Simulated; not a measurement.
The numbers below are computed, except where a source is named.
The cerium ion Ce3+, configuration [Kr] 4d9 4f2 5s2 5p6 (not the ground configuration). Level of theory: scalar-relativistic Kohn-Sham, PBEsol, spin-polarised, spherical densities, finite nucleus; open shells are filled with parallel spins first (spin-orbit coupling, left out, can overturn this in heavy ions); Fermi nuclear charge, rms radius 4.8771 fm (a radial shooting solver on a logarithmic mesh with Libxc functionals).

Normalised radial functions P(r) = r R(r), r in bohr:

r,4d down,5p up,4f up
0.0008655,0.0000,0.0006,0.0000
0.0009916,0.0000,0.0007,0.0000
0.001145,0.0000,0.0009,0.0000
0.001312,0.0000,0.0012,0.0000
0.001503,0.0000,0.0015,0.0000
0.001736,0.0000,0.0019,0.0000
0.001989,0.0000,0.0024,0.0000
0.002297,0.0001,0.0031,0.0000
0.002632,0.0001,0.0039,0.0000
0.003015,0.0001,0.0049,0.0000
0.003482,0.0002,0.0063,0.0000
0.003989,0.0002,0.0079,0.0000
0.00457,0.0004,0.0100,0.0000
0.005278,0.0005,0.0128,0.0000
0.006047,0.0008,0.0161,0.0000
0.006928,0.0011,0.0202,0.0000
0.008001,0.0017,0.0256,0.0000
0.009167,0.0024,0.0319,0.0000
0.01059,0.0036,0.0401,0.0000
0.01213,0.0052,0.0494,0.0000
0.0139,0.0074,0.0606,0.0001
0.01605,0.0109,0.0747,0.0001
0.01839,0.0155,0.0901,0.0001
0.02106,0.0220,0.1075,0.0002
0.02433,0.0316,0.1280,0.0004
0.02787,0.0441,0.1485,0.0007
0.03193,0.0611,0.1692,0.0011
0.03688,0.0853,0.1898,0.0018
0.04225,0.1155,0.2058,0.0028
0.04879,0.1570,0.2159,0.0046
0.0559,0.2066,0.2158,0.0073
0.06405,0.2671,0.2028,0.0113
0.07397,0.3430,0.1714,0.0177
0.08474,0.4241,0.1230,0.0268
0.09709,0.5106,0.0561,0.0399
0.1121,0.6003,-0.0313,0.0598
0.1285,0.6730,-0.1223,0.0861
0.1484,0.7224,-0.2147,0.1240
0.17,0.7272,-0.2826,0.1714
0.1947,0.6758,-0.3151,0.2316
0.2249,0.5471,-0.2953,0.3104
0.2577,0.3503,-0.2174,0.3987
0.2952,0.0865,-0.0857,0.4985
0.3409,-0.2447,0.0930,0.6118
0.3906,-0.5737,0.2670,0.7198
0.4475,-0.8784,0.4067,0.8204
0.5168,-1.1293,0.4751,0.9087
0.5921,-1.2649,0.4370,0.9654
0.6838,-1.2848,0.2822,0.9901
0.7834,-1.1943,0.0483,0.9776
0.8975,-1.0242,-0.2305,0.9321
1.036,-0.7986,-0.5195,0.8537
1.188,-0.5815,-0.7379,0.7591
1.361,-0.3895,-0.8693,0.6523
1.571,-0.2310,-0.8989,0.5339
1.8,-0.1273,-0.8317,0.4241
2.062,-0.0628,-0.6976,0.3222
2.382,-0.0259,-0.5206,0.2276
2.729,-0.0097,-0.3558,0.1542
3.151,-0.0029,-0.2120,0.0951
3.611,-0.0008,-0.1155,0.0558
4.137,-0.0002,-0.0552,0.0298
4.777,0.0000,-0.0214,0.0136
5.473,0.0000,-0.0074,0.0057

4d down: eigenvalue -134.79 eV, 1 radial node at r = 0.307 bohr, <r> = 0.741 bohr, 90 % of the charge inside 1.11 bohr. 5p up: eigenvalue -46.785 eV, 3 radial nodes at r = 0.107, 0.317, 0.803 bohr, <r> = 1.69 bohr, 90 % of the charge inside 2.45 bohr. 4f up: eigenvalue -31.320 eV, 0 radial nodes, <r> = 1.02 bohr, 90 % of the charge inside 1.71 bohr.

Timing: the calculation behind this took 0.25 s (wall time) on one thread (processor not recorded).
